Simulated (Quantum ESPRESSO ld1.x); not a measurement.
Values are calculated unless marked as measured or tabulated.
Species: Ac LXXV. Configuration: [Ne] 3s2 3p3. Level of theory: Dirac Kohn-Sham, LDA (Slater exchange, VWN5 correlation), spin-unpolarised, spherical densities, point nucleus; open shells fill j = l - 1/2 first (ld1.x of Quantum ESPRESSO 7.5).

Unscreened Slater integrals over Kohn-Sham orbitals (cm^-1). Large and small components are both included. Empty in this configuration: 3d3/2, 3d5/2, 4p1/2, 4p3/2, 4s1/2.

\begin{tabular}{lr}
integral & value \\ \hline
F0(4p3/2,4p3/2) & 697740 \\
F2(4p3/2,4p3/2) & 354000 \\
F0(4p3/2,4p1/2) & 721690 \\
G2(4p3/2,4p1/2) & 348490 \\
F0(4p3/2,4s1/2) & 710840 \\
G1(4p3/2,4s1/2) & 465870 \\
F0(4p3/2,3d5/2) & 878710 \\
F2(4p3/2,3d5/2) & 268490 \\
G1(4p3/2,3d5/2) & 83648 \\
G3(4p3/2,3d5/2) & 86864 \\
F0(4p3/2,3d3/2) & 885240 \\
F2(4p3/2,3d3/2) & 263280 \\
G1(4p3/2,3d3/2) & 83596 \\
G3(4p3/2,3d3/2) & 84995 \\
F0(4p1/2,4p1/2) & 750060 \\
F0(4p1/2,4s1/2) & 736990 \\
G1(4p1/2,4s1/2) & 475110 \\
F0(4p1/2,3d5/2) & 929800 \\
G3(4p1/2,3d5/2) & 96288 \\
F0(4p1/2,3d3/2) & 937190 \\
G1(4p1/2,3d3/2) & 94041 \\
F0(4s1/2,4s1/2) & 725740 \\
F0(4s1/2,3d5/2) & 902580 \\
G2(4s1/2,3d5/2) & 88642 \\
F0(4s1/2,3d3/2) & 909020 \\
G2(4s1/2,3d3/2) & 87589 \\
F0(3d5/2,3d5/2) & 1515000 \\
F2(3d5/2,3d5/2) & 790350 \\
F4(3d5/2,3d5/2) & 513110 \\
F0(3d5/2,3d3/2) & 1539900 \\
F2(3d5/2,3d3/2) & 797210 \\
G2(3d5/2,3d3/2) & 772090 \\
G4(3d5/2,3d3/2) & 500870 \\
F0(3d3/2,3d3/2) & 1566700 \\
F2(3d3/2,3d3/2) & 806360 \\
\end{tabular}

Timing: the calculation behind this took 0.59 s of wall time on one thread (processor not recorded).
